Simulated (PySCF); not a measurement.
Someone meant to run PySCF with HF/STO-3G on n-butyl acetate (C₆H₁₂O₂), singlet, geometry from GFN2-xTB.

PySCF was given this input:
```python
from pyscf import gto, scf

mol = gto.M(
    atom='''
C    -3.894407    0.594547   -0.339144
C    -2.680020   -0.315889   -0.204911
C    -1.384824    0.487346   -0.119514
C    -0.172190   -0.420922    0.015243
O     1.000337    0.391772    0.082755
C     2.168030   -0.251842    0.177666
C     3.315619    0.722488    0.237277
O     2.267997   -1.449484    0.208942
H    -3.818306    1.202287   -1.237828
H    -4.806963    0.006703   -0.398434
H    -3.969437    1.259622    0.518059
H    -2.783162   -0.931305    0.691237
H    -2.631969   -0.988236   -1.064036
H    -1.419767    1.158346    0.740578
H    -1.267984    1.099898   -1.015259
H    -0.232980   -1.033039    0.922494
H    -0.085877   -1.098704   -0.841851
H     3.187030    1.380720    1.092684
H     3.318282    1.332110   -0.662713
H     4.251204    0.178931    0.321783
''',
    basis='sto-3g',
    charge=0,
    spin=0,
    verbose=5,
)

mf = scf.RHF(mol)
mf.max_cycles = 200
mf.conv_tol = 1e-2
mf.kernel()
```

What the program printed (banner, timings and long lists left out):

```
PySCF version 2.14.0

[INPUT] verbose = 5
[INPUT] max_memory = 4000
[INPUT] num. atoms = 20
[INPUT] num. electrons = 64
[INPUT] charge = 0
[INPUT] spin (= nelec alpha-beta = 2S) = 0
[INPUT] symmetry False subgroup None
[INPUT] Mole.unit = angstrom
[INPUT] Symbol           X                Y                Z      unit          X                Y                Z       unit  Magmom
[...]
[INPUT] ---------------- BASIS SET ----------------
[INPUT] l, kappa, [nprim/nctr], expnt,             c_1 c_2 ...
[INPUT] H
[...]
                                0.62391373        0.53532814
                                0.1688554         0.44463454
[INPUT] O
[...]
                                23.808861         0.53532814
                                6.4436083         0.44463454
[...]
                                1.1695961         0.39951283
                                0.380389          0.70011547
[...]
                                1.1695961         0.60768372
                                0.380389          0.39195739
[INPUT] C
[...]
                                13.045096         0.53532814
                                3.5305122         0.44463454
[...]
                                0.6834831         0.39951283
                                0.2222899         0.70011547
[...]
                                0.6834831         0.60768372
                                0.2222899         0.39195739

nuclear repulsion = 377.934579622035
number of shells = 36
number of NR pGTOs = 156
number of NR cGTOs = 52
basis = sto-3g
ecp = {}

******** <class 'pyscf.scf.hf.RHF'> ********
method = RHF
initial guess = minao
damping factor = 0
level_shift factor = 0
DIIS = <class 'pyscf.scf.diis.CDIIS'>
diis_start_cycle = 1
diis_space = 8
diis_damp = 0
SCF conv_tol = 0.01
SCF conv_tol_grad = None
SCF max_cycles = 50
direct_scf = True
direct_scf_tol = 1e-13
<class 'pyscf.scf.hf.RHF'> does not have attributes  max_cycles
Set gradient conv threshold to 0.1
Initial guess from minao.
E1 = -1261.725196481511  E2 = 502.9925051443782  Ecoul = 555.7431695804339  Exc = -52.75066443605573
init E= -380.798111715098
cond(S) = 13.030065520919253
[...]
  mo_energy =
[-20.63017365 -20.59370185 -11.13735218 -11.1349448  -11.12947107
 -11.12835775 -11.12442769 -11.09635385  -1.88602555  -1.62452562
  -1.50697088  -1.31412946  -1.22576638  -1.01436507  -0.90790459
  -0.81215276  -0.67162779  -0.66501766  -0.61236204  -0.60022083
[...]
  -0.69027848  -0.64362688  -0.60999222  -0.59156364  -0.57392656
  -0.55816286  -0.54925943  -0.51772734  -0.50609118  -0.49792479
  -0.45213932  -0.45072696  -0.43503975  -0.43467882  -0.3886561
  -0.30875012  -0.30715972   0.32480588   0.52910548   0.59386376
   0.62162759   0.64918091   0.66520148   0.67031549   0.68273773
   0.70313572   0.71726702   0.72461662   0.73655679   0.75027936
   0.75716134   0.76185177   0.77906223   0.78640614   0.81568943
   0.82188279   1.05987177]
E1 = -1268.3886377147192  E2 = 511.32760352329325  Ecoul = 563.4997094608568  Exc = -52.17210593756357
cycle= 3 E= -379.126454569391  delta_E= -0.0451  |g|= 0.0654  |ddm|= 0.508
[...]
  mo_energy =
[-20.31987867 -20.21206733 -11.16724582 -11.100065   -11.05702171
 -11.05355019 -11.04969118 -11.04028756  -1.38938865  -1.2738941
  -1.04734631  -0.97923428  -0.93717727  -0.83301493  -0.77214887
  -0.70270326  -0.64644584  -0.61722329  -0.59828313  -0.57994993
  -0.56003478  -0.55240713  -0.52148825  -0.50719622  -0.50361387
  -0.45510066  -0.45256018  -0.43859539  -0.43707238  -0.41186389
  -0.33040896  -0.31790821   0.32689822   0.51975886   0.59602013
   0.62404139   0.6493456    0.66736316   0.66829779   0.67817534
   0.70891695   0.71265724   0.72282602   0.73583484   0.75208031
   0.76044913   0.76323388   0.77958571   0.78770356   0.80165892
   0.82299136   1.05615284]
E1 = -1268.4259356034283  E2 = 511.3626145028915  Ecoul = 563.5325066063407  Exc = -52.16989210344917
cycle= 4 E= -379.128741478502  delta_E= -0.00229  |g|= 0.0313  |ddm|= 0.131
[...]
  mo_energy =
[-20.28225385 -20.24360955 -11.16760278 -11.10655243 -11.05485713
 -11.05237839 -11.05134533 -11.03902651  -1.38453506  -1.27789351
  -1.04623492  -0.97705982  -0.93559619  -0.83070799  -0.77107397
  -0.6982401   -0.64456966  -0.61765263  -0.59626091  -0.58138454
  -0.55942095  -0.55278698  -0.52027618  -0.51079268  -0.5010321
  -0.45497035  -0.45244762  -0.43879346  -0.43694203  -0.40641567
  -0.33007454  -0.32775786   0.32391482   0.5252464    0.59654745
   0.62461111   0.65050893   0.66702958   0.66842021   0.68158058
   0.70854655   0.7145545    0.72540852   0.73793579   0.75249902
   0.76229032   0.76330097   0.78155527   0.78788331   0.80540885
   0.82335374   1.05032504]
E1 = -1268.3728714121607  E2 = 511.3091398804362  Ecoul = 563.4777781399986  Exc = -52.168638259562385
Extra cycle  E= -379.129151909689  delta_E= -0.00041  |g|= 0.0128  |ddm|= 0.0592
converged SCF energy = -379.129151909689
```

Task: Find the mistake and give the fix.

Result: mf.max_cycles is no attribute (max_cycle is), and conv_tol is loose. The run ends without an error, but with the wrong result: -379.12915 Eh against -379.12932 Eh for the correct input (0.103 kcal/mol). Mend: drop both lines.
```diff
 mf = scf.RHF(mol)
-mf.max_cycles = 200
-mf.conv_tol = 1e-2
 mf.kernel()
```
